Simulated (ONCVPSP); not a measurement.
Pseudopotential generation for Tb: ONCV, PBE, scalar-relativistic.

- Element: terbium (Tb)
- Generator: ONCVPSP 4.0.1
- Type: optimised norm-conserving Vanderbilt (ONCV)
- Functional: PBE
- Relativity: scalar-relativistic
- Frozen core: [Kr] 4d10 5s2
- Valence charge: 17
- Reference configuration: 4f9 5p6 6s2
- Partial waves: 6s: rc 3.05 bohr, ncon 4, nbas 8, qcut 2.2 1/bohr, 1 projector; 5p: rc 1.80 bohr, ncon 3, nbas 7, qcut 5.3 1/bohr, 2 projectors, debl 1.5 Ha; d scattering state at 0.02 Ha: rc 2.60 bohr, ncon 4, nbas 9, qcut 3.6 1/bohr, 2 projectors, debl 3.3 Ha; 4f: rc 1.40 bohr, ncon 4, nbas 8, qcut 10.8 1/bohr, 2 projectors, debl 3.7 Ha
- Local potential: polynomial inside 1.20 bohr (lpopt 2, dvloc0 0 Ha)
- Core correction: Teter function, fcfact 1.75, rcfact 1.75

All-electron outer shells of the reference configuration (PBE, scalar-relativistic, ld1.x):

```tsv
shell	level (eV)	outermost node (bohr)	outermost maximum (bohr)
5p	-24.83	0.69	1.35
6s	-3.70	1.60	3.54
4f	-3.03	–	0.56
```

(1) Does the generator finish with these settings?

Results:

(1) No. ONCVPSP 4.0.1 stopped with "sratom123: lschfb convergence ERROR n,l,iter= 4 3 4": the all-electron bound-state solver failed for one shell.

Timing: the ONCVPSP run behind this lasted 0.06 s of wall time on one thread (processor not recorded).
